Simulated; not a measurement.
The hafnium ion Hf+, configuration [Xe] 4f14 5d1 6s1.5 7s0.5 (fractional occupations, a model configuration). All-electron calculation, scalar-relativistic Kohn-Sham, BLYP, spin-unpolarised, spherical densities, finite nucleus; Fermi nuclear charge, rms radius 5.347 fm. Program: a radial shooting solver on a logarithmic mesh with Libxc functionals.

Normalised radial functions P(r) = r R(r), r in bohr:

```
   r/bohr * 4d, o 6p, + 7s (the largest magnitude, 1.5, reaches the edge; | marks zero, & curves that meet)
 0.003638                             &
 0.004269                             &
  0.00505                             &
 0.005927                             &
 0.007011                             &
 0.008294                             &+
 0.009733                             &
  0.01151                             &
  0.01362                             &o
  0.01598                             &o
  0.01891                             +&
  0.02236                             +&
  0.02625                             +o*
  0.03105                             +o*
  0.03673                            +|o *
   0.0431                            +|o   *
  0.05098                            +|o    *
  0.06031                            +|o      *
  0.07077                            +|o         *
  0.08372                             &            *
  0.09904                            o+              *
   0.1162                            o|+              *
   0.1375                           o |+             *
   0.1613                           o |+           *
   0.1908                            o|+      *
   0.2258                             &
   0.2649                     *      +|o
   0.3134            *               +| o
   0.3707     *                     + |  o
   0.4351  *                         +|  o
   0.5146  *                          +o
   0.6088     *                      o|+
   0.7144          *               o  | +
   0.8451                *        o   |  +
   0.9997                     *  o    | +
    1.173                         &   |+
    1.388                          o*+|
    1.642                           +*o
    1.927                         +   *  o
    2.279                        +    *      o
    2.696                         +   *        o
    3.164                           + *         o
    3.742                             *+        o
    4.392                             *   +    o
    5.195                             *     +o
    6.146                             *    o  +
    7.212                             *  o    +
    8.531                             *o     +
    10.09                             *o   +
    11.84                             &  +
    14.01                             &+
    16.57                             &
    19.45                             &
    23.01                             &
```

4d: eigenvalue -217.72 eV, 1 radial node at r = 0.227 bohr, <r> = 0.535 bohr, 90 % of the charge inside 0.804 bohr. 6p (empty): eigenvalue -7.943 eV, 4 radial nodes at r = 0.0817, 0.237, 0.584, 1.62 bohr, <r> = 3.95 bohr, 90 % of the charge inside 5.79 bohr. 7s: eigenvalue -4.185 eV, 6 radial nodes at r = 0.0227, 0.0903, 0.234, 0.538, 1.32, 3.59 bohr, <r> = 7.13 bohr, 90 % of the charge inside 10.1 bohr.

Run time: the run behind this took 0.17 s of wall time on one thread (processor not recorded).
